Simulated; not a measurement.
Basis-set series for CH5AlSSi. The species carries charge 0 and has multiplicity 1. The geometry is a stationary point of PBE0-D4/def2-TZVP.

```xyz
9

C    -0.634    1.150   -0.585
Al   -1.131   -0.326    0.603
Si    1.183   -0.842    0.646
S     0.415   -0.186   -1.321
H    -0.021    1.990   -0.266
H    -1.350    1.466   -1.344
H    -2.493   -1.121    0.718
H     1.759   -2.199    0.447
H     2.273    0.067    1.102
```

```tsv
functional	basis	functions	energy (Eh)	HOMO (eV)	LUMO (eV)
PBE0-D4	def2-SVP	93	-970.48963	-6.74	-0.97
PBE0-D4	def2-QZVPP	417	-970.89156	-6.72	-1.11
ωB97M-V	def2-SVP	93	-970.81630	-8.67	0.71
ωB97M-V	def2-QZVPP	417	-971.21799	-8.69	0.30
```

(1) Give the rows for def2-TZVPP. (Estimate.)

Results:

(1) The program gave:
```json
{"functional": "PBE0-D4", "basis": "def2-TZVPP", "functions": "227", "energy (Eh)": "-970.86054", "HOMO (eV)": "-6.71", "LUMO (eV)": "-1.05"}
{"functional": "ωB97M-V", "basis": "def2-TZVPP", "functions": "227", "energy (Eh)": "-971.18841", "HOMO (eV)": "-8.68", "LUMO (eV)": "0.54"}
```

Positive LUMOs are unbound and depend on the basis.

Wall-clock times of runs on this molecule (9 atoms): PBE0-D4/def2-SVP single point, 1.9 s; PBE0-D4/def2-QZVPP single point, 16 s; wB97M-V/def2-TZVPP single point, 21 s; PBE0-D4/def2-TZVP relaxation, 4 min. They ran on 2 threads of Intel Xeon Platinum 8259CL. The hosts were shared, so the times are rough. The program was a development build.
